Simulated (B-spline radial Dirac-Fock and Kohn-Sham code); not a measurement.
**Energy-loss ionisation edge M2 (3p1/2) of U**

System: atomic uranium, [Rn] 5f3 6d1 7s2. Model: the first Born approximation with generalised oscillator strengths from a Dirac-Hartree-Slater potential (longitudinal and transverse terms; continuum final states only, so no white lines or fine structure). Program: a radial finite-basis atomic code. The edge is taken at 5182.0 eV (tabulated value).

Generalised oscillator strength df/dE of the whole subshell in 10⁻³ per eV, against momentum transfer:

```csv
q (1/a₀),15 eV above,20 eV above,40 eV above,200 eV above
0.0400,0.178,0.177,0.173,0.170
0.0695,0.178,0.177,0.173,0.170
0.121,0.178,0.177,0.173,0.170
0.210,0.178,0.177,0.173,0.170
0.365,0.178,0.178,0.173,0.170
0.634,0.179,0.178,0.173,0.170
1.10,0.180,0.179,0.175,0.171
1.91,0.182,0.182,0.178,0.174
3.33,0.191,0.192,0.189,0.182
5.78,0.209,0.213,0.215,0.203
10.0,0.226,0.234,0.243,0.230
17.5,0.158,0.164,0.171,0.170
30.3,0.0265,0.0273,0.0283,0.0292
```

As q goes to zero the values tend to the optical oscillator strength. At 200 eV above the edge the largest value on this grid is at q = 10.0 per a₀; a free electron at rest would take up the loss of 5382 eV at q = 19.9 per a₀, where the Bethe ridge forms once the loss is well above the edge energy.

Values without a named source are computed, but for edge energies of neutral atoms, which are taken from tables.
